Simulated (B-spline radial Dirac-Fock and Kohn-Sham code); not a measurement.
The M5-N67N67 Auger spectrum of Pu

System: atomic plutonium, configuration 1s2 2s2 2p6 3s2 3p6 3d10 4s2 4p6 4d10 4f14 5s2 5p6 5d10 5f7 6s2 6p6 7s1 (not the ground configuration).

These are calculated numbers from an atomic code on a B-spline grid; the model is relaxed Dirac-Fock hole states (ΔSCF) with Breit and QED corrections and a finite nucleus. The two-hole levels come from diagonalising the Coulomb interaction among the jj configurations; intensities are independent-particle Coulomb rates. Kinetic energies are from the vacuum level. Electron correlation is not included. Open outer shells are spectators and are not coupled to the holes.

```csv
kinetic energy (eV),J,leading jj holes (weight),leading LS term (weight),intensity (%)
2856.6,0,N6N6 (0.93),¹S0 (0.69),0.2
2869.1,2,N6N6 (0.93),¹D2 (0.48),1.0
2874.4,4,N6N6 (0.99),³H4 (0.66),0.7
2876.8,1,N6N7 (1.00),³P1 (1.00),0.3
2878.5,6,N6N7 (0.97),¹I6 (0.95),43.0
2880.2,2,N6N7 (0.89),³P2 (0.57),1.4
2883.4,0,N7N7 (0.93),³P0 (0.69),0.5
2885.3,3,N6N7 (1.00),³F3 (1.00),2.7
2885.7,4,N6N7 (0.99),³F4 (0.36),6.6
2887.6,5,N6N7 (1.00),³H5 (1.00),9.2
2892.3,2,N7N7 (0.95),¹D2 (0.52),3.6
2897.7,4,N7N7 (1.00),³F4 (0.60),9.2
2899.3,6,N7N7 (0.97),³H6 (0.95),21.5
```

The strongest line, by its leading LS label ¹I6, lies at 2878.5 eV. The mean weight of the leading component is 0.97 in jj and 0.73 in LS coupling, so jj labels describe these levels better.
